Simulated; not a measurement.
Reaction (ligand exchange at the Al–C bond): `[AlH2][CH]1N[SiH2]1` + `N=C[SeH]` → `[AlH2]/[N]=C\[SeH]` + `C1N[SiH2]1`

Gas-phase electronic energies from the program, PBE0-D4/def2-TZVP geometries. CBS: MP2 limit from def2 TZ/QZ plus the TZ coupled-cluster correction, frozen cores. DFT in def2-TZVPP. B3LYP here is the variant with VWN-RPA as its local correlation; programs differ in this. For Se outer-core shells are correlated without core-valence functions, which leaves a few kJ/mol of doubt a bond. Scalar relativity is left out up to krypton. One conformer a species, not always the lowest.

(1) Is it downhill or uphill in electronic energy at CCSD(T)/CBS, and by how much? (Best estimate.)

(2) What do these levels give: PBE-D4, r2SCAN-D4, B3LYP-D4, B3LYP, r2SCAN0, BHLYP, CAM-B3LYP, LC-ωPBE, MP2/def2-SVP, MP2/def2-TZVPP, HF/def2-QZVPP, MP2/CBS(def2)? (Estimate.)

Largest T1 diagnostic among the species: 0.013.

Answers

(1) Computed: Downhill: ΔE = -85.3 kJ/mol.

(2) The program gave: PBE-D4 -87.4, r2SCAN-D4 -93.4, B3LYP-D4 -97.0, B3LYP -99.5, r2SCAN0 -92.5, BHLYP -100.0, CAM-B3LYP -99.0, LC-ωPBE -88.3, MP2/def2-SVP -94.9, MP2/def2-TZVPP -90.1, HF/def2-QZVPP -100.5, MP2/CBS(def2) -89.2 kJ/mol.

Leaving LDA and LC-ωPBE aside and taking each functional with its dispersion term where it has one, the values, not all of them listed here, spread over 11.7 kJ/mol, from CAM-B3LYP-D4 to revPBE-D4. In def2-TZVPP, CCSD(T) changes the Hartree–Fock value by +14.5 kJ/mol (the triples alone add +1.9 kJ/mol) and MP2 changes it by +10.6 kJ/mol.

Wall-clock times of runs on species here (6 to 10 atoms): revPBE-D4/def2-TZVPP single point (4 runs), 1.2 to 3 s each; PBE0-D4/def2-TZVPP single point (4 runs), 1.5 to 4.7 s each; r2SCAN-D4/def2-TZVPP single point (4 runs), 2.9 to 7.5 s each; PBE0-D4/def2-TZVP vibrational analysis (4 runs), 45 s to 3 min each. They ran on 2 threads of Arm Neoverse V1 or Arm Neoverse V2. The hosts were shared, so the times are rough. The program was a development build.
